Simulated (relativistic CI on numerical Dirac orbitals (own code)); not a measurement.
Method of calculation: Dirac-Coulomb-Breit CI, orbitals from a KLI potential per configuration, model QED (radiative potential, 1s self-energy scaled to tabulated hydrogen-like ionisation energies), unscaled Slater integrals (own radial code, finite nucleus).

The strongest absorption lines from the ground level of an ion, among the configurations computed and to levels below about 1670 eV (vacuum wavelength in Å, gf): 9.6075 (0.14), 11.606 (0.64), 27.573 (2.1), 44.553 (1.5), 61.356 (0.023).

Problem. Which ion is it?
A. Au XLIV
B. Bi XLVIII
C. Fr LII
D. Fr L

Solution. C. Fr LII has 36 electrons and the ground level 4s2.4p6 1S_0; the strongest line goes to 4s2.4p5.4d 1P°_1. The pattern of lines fixes the number of electrons, and along that sequence the line energies rise steadily with the charge (about as its square where n changes within one kind of shell, about linearly where n is kept but much faster in heavy ions where fine structure, which grows about as Z⁴, sets the gap, and irregularly where shells cross), which fixes Z. Configurations outside the model, such as inner-shell arrays, can give stronger lines. At this charge energies of transitions that change n are usually good to better than 1 %, and those within a shell (Δn = 0) to a few per cent.

LS names give the leading component of a level, which can be under half, so a name can repeat, a term be missing and a line seem to break the LS rules.

Run time: the calculation behind this needed 1.9 s of wall time on one thread of AMD EPYC 7R43 (Zen 3). The host was shared, so the time is rough.
